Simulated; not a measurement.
Valence configurations of Bk I (all share [Rn]). All-electron calculation, Dirac Kohn-Sham, BLYP, spin-unpolarised, spherical densities, finite nucleus; open shells fill j = l - 1/2 first; Fermi nuclear charge, rms radius 5.82 fm (estimated from 0.836 A^(1/3) + 0.57 fm). Program: a radial shooting solver on a logarithmic mesh with Libxc functionals. Energies are relative to 5f9 7s2; eigenvalues in eV.

\begin{tabular}{lrrrrrr}
valence & E (eV) & e(5f5/2) & e(5f7/2) & e(6d3/2) & e(7p1/2) & e(7s1/2) \\ \hline
5f9 7s2 & 0.000 & -3.837 & -2.398 & - & - & -3.848 \\
5f8 7s2 7p1 & 3.576 & -9.842 & -8.297 & - & -2.183 & -5.469 \\
5f7 6d2 7s2 & 8.009 & -11.312 & -9.682 & -2.891 & - & -4.772 \\
5f8 6d1 7s2 & 2.640 & -7.534 & -5.998 & -2.023 & - & -4.397 \\
5f11 & 6.885 & -1.461 & -0.175 & - & - & - \\
5f9 7p2 & 5.635 & -6.128 & -4.681 & - & -2.225 & - \\
5f7 6d1 7s2 7p1 & 9.732 & -13.759 & -12.121 & -4.539 & -2.349 & -5.880 \\
5f9 7s1 7p1 & 2.721 & -5.051 & -3.609 & - & -1.775 & -4.597 \\
5f8 6d1 7s1 7p1 & 5.647 & -8.646 & -7.108 & -2.877 & -1.984 & -5.080 \\
\end{tabular}

NIST lists [Rn] 5f9 7s2 as the ground configuration; this level of theory agrees among the configurations tried. The energies are those of spherical spin-averaged densities, not of single terms. No valid solution was reached for [Rn] 5f10 7s1.

Run times: 10 timed runs behind this (1 unconverged or failed) lasted 0.2 to 1.3 s of wall time each (median 0.21 s), on one thread (processor not recorded).
